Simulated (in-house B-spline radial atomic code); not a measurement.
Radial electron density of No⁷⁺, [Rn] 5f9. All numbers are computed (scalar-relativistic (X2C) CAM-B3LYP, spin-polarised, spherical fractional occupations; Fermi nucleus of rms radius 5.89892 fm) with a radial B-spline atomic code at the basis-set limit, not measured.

Caution: exact exchange at fractional occupations of open shells leaves self-interaction of up to several eV.

One-electron X2C: radii and densities carry no picture-change correction, so inner-shell <1/r> comes out high (for 1s by about 2 % at Z = 33, 5 % at 54, 10 % at 75, 30 % at 118) and <r> low.

Columns: r (bohr), 4πr²n(r) (electrons per bohr), bar.

```
0.000196    12.53 ###
0.000243    16.08 ###
0.000301    20.39 ####
0.000373    25.65 #####
0.000463    32.09 #######
0.000574     39.8 ########
0.000711    48.96 ##########
0.000882    59.81 #############
 0.00109    72.16 ###############
 0.00136    86.78 ##################
 0.00168    102.1 ######################
 0.00208    118.5 #########################
 0.00258      135 #############################
  0.0032      150 ################################
 0.00397    161.9 ##################################
 0.00492    168.6 ####################################
 0.00609    168.7 ####################################
 0.00755    161.8 ##################################
 0.00936    149.7 ################################
  0.0116    137.3 #############################
  0.0144    131.7 ############################
  0.0178    139.5 ##############################
  0.0221    162.2 ##################################
  0.0274    190.6 ########################################
   0.034    207.4 ############################################
  0.0421    199.3 ##########################################
  0.0522    174.4 #####################################
  0.0647      162 ##################################
  0.0802    180.2 ######################################
  0.0994    202.5 ###########################################
   0.123    186.3 ########################################
   0.153    143.2 ##############################
   0.189    132.5 ############################
   0.235    151.5 ################################
   0.291    137.5 #############################
   0.361    87.82 ###################
   0.447    58.25 ############
   0.554     55.2 ############
   0.687    47.89 ##########
   0.852    33.18 #######
    1.06    21.74 #####
    1.31    13.56 ###
    1.62    6.442 #
    2.01     1.94 
    2.49   0.3375 
    3.09  0.02908 
    3.83  0.00104 
    4.75 1.328e-05
```

On this grid the curve has 4 maxima, near 0.00609, 0.034, 0.0994, 0.235 bohr.

The 6p up radial function P(r) = rR(r), positive near the nucleus:

```json
{"r (bohr)": "0.000243", "P": "0.001059"}
{"r (bohr)": "0.000373", "P": "0.001827"}
{"r (bohr)": "0.000574", "P": "0.003153"}
{"r (bohr)": "0.000882", "P": "0.005483"}
{"r (bohr)": "0.00136", "P": "0.009696"}
{"r (bohr)": "0.00208", "P": "0.01712"}
{"r (bohr)": "0.0032", "P": "0.03054"}
{"r (bohr)": "0.00492", "P": "0.05382"}
{"r (bohr)": "0.00755", "P": "0.0916"}
{"r (bohr)": "0.0116", "P": "0.1459"}
{"r (bohr)": "0.0178", "P": "0.204"}
{"r (bohr)": "0.0274", "P": "0.2192"}
{"r (bohr)": "0.0421", "P": "0.1075"}
{"r (bohr)": "0.0647", "P": "-0.1494"}
{"r (bohr)": "0.0994", "P": "-0.2896"}
{"r (bohr)": "0.153", "P": "0.06051"}
{"r (bohr)": "0.235", "P": "0.4033"}
{"r (bohr)": "0.361", "P": "-0.1795"}
{"r (bohr)": "0.554", "P": "-0.5392"}
{"r (bohr)": "0.852", "P": "0.4731"}
{"r (bohr)": "1.31", "P": "1.043"}
{"r (bohr)": "2.01", "P": "0.4882"}
{"r (bohr)": "3.09", "P": "0.06243"}
{"r (bohr)": "4.75", "P": "0.001312"}
```

Run time: the run behind this needed 3.8 s of wall time on one thread (processor not recorded).
